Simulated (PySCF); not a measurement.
Job file and geometry (Å, from GFN2-xTB) of an NMR shielding run on `[Si@H]1(C)[SiH2][Si@@H](SC)[SiH2]1`, C₂H₁₂SSi₄, GIAO PBE0/pcSseg-1 NMR shielding, non-relativistic, gas phase in PySCF; density fitting, a coarse starting grid and PySCF grid level 2 are the driver's defaults:

```
$ OMP_NUM_THREADS=1 python probes_run.py task.json out

{"job": {"kind": "nmr", "xc": "PBE0", "basis": "pcSseg-1"}, "charge": 0, "multiplicity": 1}
C      2.298070     0.993719    -0.104489
S      2.970855    -0.687075     0.012382
Si     1.116806    -1.789702     0.293847
Si    -0.257615    -0.857048     1.988486
Si    -1.765858    -0.147841     0.300888
C     -1.803925     1.744916     0.058835
Si    -0.505334    -1.277815    -1.359305
H      1.802287     1.256567     0.826354
H      1.602623     1.055714    -0.937606
H      3.136445     1.661414    -0.275390
H      1.716620    -3.118031     0.411295
H     -0.785814    -1.867474     2.912090
H      0.310587     0.157578     2.889253
H     -3.180254    -0.534180     0.456118
H     -2.255704     2.249381     0.908286
H     -2.372021     2.022250    -0.824679
H     -0.800659     2.144867    -0.060259
H     -0.094357    -0.523494    -2.553062
H     -1.142557    -2.474494    -1.920177
```

Q: Write the output of this run.

A: 
```
coarse grid: 17736 points
cycle   1  E = -1638.7442002130  dE =  2.234e-01  |g| = 3.836e-01  |ddm| = 4.033e+00
cycle   2  E = -1638.7266500238  dE =  1.755e-02  |g| = 4.512e-01  |ddm| = 9.529e-01
cycle   3  E = -1638.7844618177  dE = -5.781e-02  |g| = 4.705e-02  |ddm| = 6.079e-01
cycle   4  E = -1638.7851404204  dE = -6.786e-04  |g| = 1.566e-02  |ddm| = 1.045e-01
cycle   5  E = -1638.7852261230  dE = -8.570e-05  |g| = 4.745e-03  |ddm| = 3.519e-02
cycle   6  E = -1638.7852324670  dE = -6.344e-06  |g| = 1.351e-03  |ddm| = 7.954e-03
final grid: 146336 points
cycle   7  E = -1638.8249583631  dE = -2.446e-05  |g| = 8.494e-03  |ddm| = 3.012e-02
cycle   8  E = -1638.8249463645  dE =  1.200e-05  |g| = 1.065e-02  |ddm| = 1.917e-02
cycle   9  E = -1638.8249758570  dE = -2.949e-05  |g| = 5.536e-04  |ddm| = 1.191e-02
cycle  10  E = -1638.8249759426  dE = -8.559e-08  |g| = 1.823e-04  |ddm| = 1.274e-03
cycle  11  E = -1638.8249759529  dE = -1.035e-08  |g| = 4.303e-05  |ddm| = 3.175e-04
cycle  12  E = -1638.8249759534  dE = -4.407e-10  |g| = 1.182e-05  |ddm| = 5.627e-05
converged SCF energy = -1638.8249759534

GIAO shielding tensors (ppm)
atom      isotropic    diamagn.    paramagn.     s11        s22        s33       span
  0 C      169.850     253.022     -83.172    160.721    162.525    186.304     25.583
  1 S      688.008    1056.964    -368.956    628.422    641.956    793.646    165.224
  2 Si     362.026     879.555    -517.528    265.855    395.763    424.461    158.606
  3 Si     433.337     880.880    -447.543    362.032    434.617    503.361    141.329
  4 Si     408.334     880.325    -471.991    360.114    424.912    439.974     79.860
  5 C      194.160     252.754     -58.595    185.372    194.886    202.221     16.849
  6 Si     432.369     880.764    -448.396    361.482    433.810    501.815    140.333
  7 H       29.641      32.430      -2.789     25.341     27.940     35.643     10.301
  8 H       29.717      32.811      -3.095     25.233     28.157     35.761     10.528
  9 H       29.386      29.121       0.266     23.228     26.818     38.113     14.885
 10 H       26.163      29.418      -3.255     22.584     24.347     31.559      8.975
 11 H       27.519      29.820      -2.301     24.211     25.064     33.282      9.072
 12 H       27.444      29.699      -2.255     24.319     25.299     32.713      8.394
 13 H       27.118      29.614      -2.496     23.647     25.072     32.635      8.988
 14 H       31.326      29.329       1.996     26.346     27.995     39.636     13.290
 15 H       31.328      29.627       1.701     26.339     28.025     39.621     13.281
 16 H       31.316      32.736      -1.419     25.650     30.811     37.489     11.840
 17 H       27.466      29.622      -2.156     24.375     25.260     32.763      8.388
 18 H       27.503      29.812      -2.309     24.228     25.056     33.224      8.996
```

Q: Turn these shieldings into chemical shifts. δ = σ(ref) − σ, references computed at the same level: TMS for $^{13}$C (σref 186.93) and $^{29}$Si (σref 349.16) and $^{1}$H (σref 31.72); CS2 for $^{33}$S (σref 503.73).

A: Averaging equivalent atoms: C 0: 17.1; C 5: -7.2; S 1: -184; Si 2: -12.9; Si 4: -59.2; Si 3/6: -83.7; H 10: 5.55; H 13: 4.60; H 12/17: 4.26; H 11/18: 4.21; H 7/8/9: 2.14; H 14/15/16: 0.39 ppm. 

Size and cost of the density-fitted run: 214 basis functions, 82 s wall time on 1 thread of an Arm Neoverse N1, shared host; peak memory 1.1 GiB.
